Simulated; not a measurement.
Charge is removed step by step from the 2s down level of P5+, starting from [He] 2s(up 1, down 1) 2p6. Code: a radial shooting solver on a logarithmic mesh with Libxc functionals. Model: scalar-relativistic Kohn-Sham, PBE, spin-polarised, spherical densities, finite nucleus; Fermi nuclear charge, rms radius 3.1889 fm. At the starting occupation the eigenvalue is -249.12 eV. Estimate the energy to remove one whole electron from this level, the eigenvalue at the end, and how far E(n) bends from a straight line.

Answer. Delta-SCF 268.56 eV; final eigenvalue -288.16 eV; the deviation from the straight line is -4.881 eV at 0.5 electron removed, the largest on the grid computed. Slater's transition state (half an electron removed) gives 268.54 eV. Integrating minus the eigenvalue over the occupation (Janak's theorem) gives 268.57 eV. In this scalar-relativistic scheme the density is built from large components alone, so the theorem holds only approximately. The mean slope of the eigenvalue, de/dn, is 39.0 eV per electron.

Cost: 5 timed runs behind this took 0.06 to 0.07 s of wall time each (median 0.07 s), on one thread (processor not recorded).
